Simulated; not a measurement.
Values are calculated unless marked as measured or tabulated.
Dispersion coefficients C6 (hartree bohr^6) between ground-configuration atoms and ions, from the Casimir-Polder integral (3/pi) of alpha_A(iw) alpha_B(iw). Code: a radial shooting solver on a logarithmic mesh with Libxc functionals. Model: scalar-relativistic Kohn-Sham, LB94 model potential, spin-polarised, spherical densities, finite nucleus; open shells are filled with parallel spins first (spin-orbit coupling, left out, can overturn this in heavy ions); Fermi nuclear charge, rms radius of each element as measured or else 0.836 A^(1/3) + 0.57 fm. Response by self-consistent Sternheimer equations with the Hartree and adiabatic LDA kernel, the relativistic mass of each level held fixed and spin-orbit coupling left out. For heavy and open-shell atoms this level of theory can miss by tens of per cent.

\begin{tabular}{lrrrrrrr}
C6 & Ir & Ir+ & Ir2+ & Ir3+ & Ir4+ & Ir5+ & Ir6+ \\ \hline
Ir & 386.2 &  &  &  &  &  &  \\
Ir+ & 252.5 & 168.4 &  &  &  &  &  \\
Ir2+ & 146.2 & 100.7 & 63.33 &  &  &  &  \\
Ir3+ & 108.4 & 75.69 & 48.65 & 37.74 &  &  &  \\
Ir4+ & 82.98 & 58.60 & 38.33 & 29.97 & 23.97 &  &  \\
Ir5+ & 64.00 & 45.66 & 30.33 & 23.89 & 19.23 & 15.52 &  \\
Ir6+ & 50.11 & 36.06 & 24.28 & 19.25 & 15.58 & 12.65 & 10.36 \\
\end{tabular}

Static polarisabilities (bohr^3): Ir ([Xe] 4f14 5d7 6s2) 37.62, Ir+ ([Xe] 4f14 5d7 6s1) 21.34, Ir2+ ([Xe] 4f14 5d7) 9.779, Ir3+ ([Xe] 4f14 5d6) 6.619, Ir4+ ([Xe] 4f14 5d5) 4.740, Ir5+ ([Xe] 4f14 5d4) 3.457, Ir6+ ([Xe] 4f14 5d3) 2.585. The combination rule 2 Ca Cb / ((alpha_b/alpha_a) Ca + (alpha_a/alpha_b) Cb) gives 18.95 for Ir3+-Ir6+, against 19.25 from the integral.

Timing: 7 timed runs behind this needed 1.8 to 2.3 s of wall time each (median 2 s), on one thread (processor not recorded).
